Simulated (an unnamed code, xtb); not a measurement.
Final energies of Ge(OH)4 (drawn as [OH][Ge]([OH])([OH])[OH]), multiplicity 1 in kcal/mol relative to the start "torsions set: O1-Ge2-O3-H7 = 90 deg, O1-Ge2-O4-H8 = 90 deg", each level at its own relaxed geometry (xtb for GFN2-xTB, else the unnamed code in def2-TZVP; the unnamed code runs restricted). A star marks a level that ends at another structure (bonds, symmetry or shape) than B3LYP (VWN5). These are local relaxations, not a global search.

The structure taken as zero, at B3LYP (VWN5)/def2-TZVP:

```xyz
9

O      0.5804     1.3629    -0.9634
Ge     0.0000     0.0000    -0.0003
O     -1.1881     0.6650     1.1259
O     -0.8267    -1.2884    -0.8826
O      1.4344    -0.7393     0.7192
H     -0.0893     2.0483    -1.0688
H     -1.8331     0.0068     1.4088
H     -0.2155    -1.9563    -1.2134
H      2.1379    -0.0988     0.8743
```
Charge 0, spin multiplicity 1.

```tsv
start	ends at B3LYP (VWN5) as	GFN2-xTB	PBE	B3LYP (VWN5)
torsions set: O1-Ge2-O3-H7 = 90 deg, O1-Ge2-O4-H8 = 90 deg	same bonds (S4)	0.0	0.0	0.0
torsions set: O1-Ge2-O3-H7 = 60 deg, O1-Ge2-O4-H8 = 180 deg	same bonds (C1); against the zero: another conformation, H–O–Ge–O torsions 2/30/51/58/59/65° against 30/88°	0.0*	1.3	[?]
```

### Question
Estimate the withheld B3LYP (VWN5) energies.

### Answer

- torsions set: O1-Ge2-O3-H7 = 60 deg, O1-Ge2-O4-H8 = 180 deg, B3LYP (VWN5): 1.4

* torsions set: O1-Ge2-O3-H7 = 60 deg, O1-Ge2-O4-H8 = 180 deg, GFN2-xTB: same bonds (S4); against B3LYP (VWN5): Ge–O 1.72 against 1.76/1.77/1.78 Å; H–O–Ge–O torsions 40/78/79° against 2/30/51/58/59/65°.
